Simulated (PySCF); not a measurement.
Isomers of C5H9ClOSi2, mass 175.988 u with the commonest isotopes. Level of theory: PBE0/pcSseg-1 in PySCF (dipole) on a GFN2-xTB geometry, gas phase. One conformer each, none proved a minimum here; rigid rotors.

**Question.** Order these by out-of-plane moment Σ m c² = (Ia + Ib − Ic)/2, smallest first.
A. `[CH2:1]=[CH:2][CH2:3][Si@@H:4]1[C:5](=[O:6])[SiH2:7][C@@H:8]1[Cl:9]` with C1–C2–C3–Si4 105°, C2–C3–Si4–C5 173°, C3–Si4–C5–O6 77°, Si4–C5–Si7–C8 -7°, C5–Si7–C8–Cl9 128°, C3–Si4–C8–Si7 107°
B. `[CH2:1]=[CH:2][CH2:3][Si@@H:4]1[C:5](=[O:6])[SiH2:7][C@H:8]1[Cl:9]` with C1–C2–C3–Si4 106°, C2–C3–Si4–C5 44°, C3–Si4–C5–O6 82°, Si4–C5–Si7–C8 -9°, C5–Si7–C8–Cl9 -106°, C3–Si4–C8–Si7 100°
C. `[O:1]=[CH:2][C:3]#[C:4][C@:5]([SiH3:6])([Cl:7])[CH2:8][SiH3:9]` with C4–C5–C8–Si9 -58°
D. `[CH:1]#[C:2]/[C:3](=[CH:4]/[SiH2:5][O:6][CH3:7])[SiH2:8][Cl:9]` with C3–C4–Si5–O6 1°, C4–Si5–O6–C7 180°, C2–C3–Si8–Cl9 -1°
E. `[O:1]=[C:2]([SiH2:3][Cl:4])[SiH:5]1[CH2:6][CH:7]=[CH:8][CH2:9]1` with O1–C2–Si3–Cl4 169°, O1–C2–Si5–C6 17°

**Answer.** D (7.61 u·Å²), A (38.18 u·Å²), E (56.82 u·Å²), C (141.10 u·Å²), B (159.38 u·Å²).

**Question.** Order these by rotational constant C, largest first.
A. `[O:1]=[C:2]([SiH2:3][Cl:4])[SiH:5]1[CH2:6][CH:7]=[CH:8][CH2:9]1` with O1–C2–Si3–Cl4 169°, O1–C2–Si5–C6 17°
B. `[CH:1]#[C:2]/[C:3](=[CH:4]/[SiH2:5][O:6][CH3:7])[SiH2:8][Cl:9]` with C3–C4–Si5–O6 1°, C4–Si5–O6–C7 180°, C2–C3–Si8–Cl9 -1°
C. `[CH2:1]=[CH:2][CH2:3][Si@@H:4]1[C:5](=[O:6])[SiH2:7][C@H:8]1[Cl:9]` with C1–C2–C3–Si4 106°, C2–C3–Si4–C5 44°, C3–Si4–C5–O6 82°, Si4–C5–Si7–C8 -9°, C5–Si7–C8–Cl9 -106°, C3–Si4–C8–Si7 100°

**Answer.** C (646.4 MHz), A (509.5 MHz), B (456.7 MHz).

**Question.** Order these by dipole moment, largest first.
A. `[CH2:1]=[CH:2][CH2:3][Si@@H:4]1[C:5](=[O:6])[SiH2:7][C@H:8]1[Cl:9]` with C1–C2–C3–Si4 106°, C2–C3–Si4–C5 44°, C3–Si4–C5–O6 82°, Si4–C5–Si7–C8 -9°, C5–Si7–C8–Cl9 -106°, C3–Si4–C8–Si7 100°
B. `[CH:1]#[C:2]/[C:3](=[CH:4]/[SiH2:5][O:6][CH3:7])[SiH2:8][Cl:9]` with C3–C4–Si5–O6 1°, C4–Si5–O6–C7 180°, C2–C3–Si8–Cl9 -1°
C. `[O:1]=[C:2]([SiH2:3][Cl:4])[SiH:5]1[CH2:6][CH:7]=[CH:8][CH2:9]1` with O1–C2–Si3–Cl4 169°, O1–C2–Si5–C6 17°

**Answer.** B (3.73 D), A (2.63 D), C (0.86 D).

```
                          SMILES  point group  Ia (u·Å²)  Ib (u·Å²)  Ic (u·Å²)      κ  μa (D)  μb (D)  μc (D)
       O=C([SiH2]Cl)[SiH]1CC=CC1           C1     297.72     807.83     991.91  -0.80    0.03    0.84    0.19
      C#C/C(=C/[SiH2]OC)[SiH2]Cl      near Cs     339.55     782.28    1106.59  -0.63    3.70    0.49    0.01
 C=CC[Si@@H]1C(=O)[SiH2][C@H]1Cl           C1     436.51     664.08     781.82  -0.55    1.82    1.76    0.72
   O=CC#C[C@]([SiH3])(Cl)C[SiH3]           C1     508.96     775.58    1002.33  -0.40    2.55    0.17    0.37
C=CC[Si@@H]1C(=O)[SiH2][C@@H]1Cl           C1     405.39     673.36    1002.40  -0.34    0.23    0.50    0.78
```

Time and hardware: 5 timed runs behind this (PBE0/pcSseg-1 NMR shielding; inputs of 18 atoms) took 76 s to 2.5 min of wall time each (median 2 min), on one thread of various Arm Neoverse and Intel Xeon processors. The hosts were shared with other jobs, which can slow a run.
